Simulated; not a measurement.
# C2H5BF: structure from calculated spectroscopic constants

These gas-phase data were calculated for one isomer of C2H5BF at B3LYP-D3(BJ)/def2-SVP (harmonic, unscaled wavenumbers; equilibrium rotational constants with average atomic masses):

* rotational constants: 9.263, 7.763, 4.337 GHz
* all wavenumbers above 1500 cm⁻¹: 3225, 3129, 3127, 3083, 3020
* dipole moment: 1.53 D (PBE0/def2-TZVPD)

Candidates:

(1) `[CH2]B(C)F`, a doublet
(2) `C[CH]BF`, a doublet

Problem. Assign the data to one candidate and say why.

Solution. Candidate (1). No mode falls between 2350 and 2900 cm⁻¹, where the B–H stretch of (2) would stand.

The same quantities for all candidates:

```
     rotational constants (GHz)   wavenumbers above 1500 cm⁻¹  dipole (D)  E above the lowest, B3LYP-D3(BJ)/def2-SVP (kcal/mol)
(1)         9.263, 7.763, 4.337  3225, 3129, 3127, 3083, 3020        1.53                                                   0.0
(2)         17.77, 5.038, 4.022  3144, 3124, 3034, 2988, 2607        2.02                                                   7.2
```

Each candidate is one conformer. Open shells are spin-unrestricted. Programs: an electronic-structure code.

Time and hardware: 6 timed runs behind this (inputs of 9 atoms) took 6.3 to 71 s of wall time each (median 33 s), on 2 threads of Arm Neoverse V1. Launch command: `dft run input.yaml --threads 2 --pin off --max-ram 4350MiB --events-out events.jsonl --progress --plain --runs-dir runs`. The hosts were shared, and the program was a development build.
